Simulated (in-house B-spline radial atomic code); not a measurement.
## Ionising neutral copernicium with different functionals

Computed with a radial B-spline atomic code at the basis-set limit: four-component Dirac-Coulomb Hamiltonian, Fermi nucleus of rms radius 6.07159 fm, spin-restricted, spherical fractional occupations for the functionals. The ionisation energy is the difference of two self-consistent energies, [Rn] 5f14 6d10 7s2 → [Rn] 5f14 6d10 7s1, without Breit or QED terms; ε is the level of the shell that loses the electron (mean over j).

Hybrids are left out here: with spherical fractional occupations of an open shell their exact exchange keeps a self-interaction that integer-occupation calculations don't have.

```
           method  rung  ΔSCF (eV)  -ε(7s) (eV)
         LDA VWN5   LDA      13.75         9.59
 relativistic LDA   LDA      13.64         9.49
         LDA PW92   LDA      13.75         9.59
LDA exchange-only   LDA      12.52         8.41
              PBE   GGA      13.45         9.32
           PBEsol   GGA      13.51         9.37
             BLYP   GGA      13.37         9.23
             RPBE   GGA      13.36         9.24
             PW91   GGA      13.53         9.39
             BP86   GGA      13.61         9.47
             AM05   GGA      13.46         9.32
             OLYP   GGA      13.23         9.10
```

Time and hardware: 10 timed runs behind this took 5.1 to 6 s of wall time each (median 5.4 s), on one thread (processor not recorded).
